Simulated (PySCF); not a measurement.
## How the electrostatic solvation energy scales with the dielectric constant

System: methyltriaminosilane, CH$_{3}$Si(NH$_{2}$)$_{3}$, singlet, geometry from GFN2-xTB. Level: HF/6-31G run with PySCF. Sums are taken with unrounded values, so a last digit can differ.

IEF-PCM at a fixed geometry gives E(solvent) - E(gas) = -11.24 kcal/mol in acetonitrile (ε = 35.688). Other solvents: 2-propanol (ε = 19.264), tetrahydrofuran (ε = 7.4257).

Estimate the other solvents by scaling with f(ε) = (ε - 1)/(2ε + 1) (Onsager, for a dipole).

f = 0.4793 for acetonitrile; each estimate is -11.24 × f(ε)/0.4793.
| solvent | f(ε) | estimate (kcal/mol) | IEF-PCM run (kcal/mol) |
|---|---|---|---|
| 2-propanol | 0.4621 | -10.84 | -10.79 |
| tetrahydrofuran | 0.4054 | -9.51 | -9.31 |
The scaling leaves out higher multipoles, the cavity's shape and the solute's polarisation. Cavity and dispersion terms are in neither column.
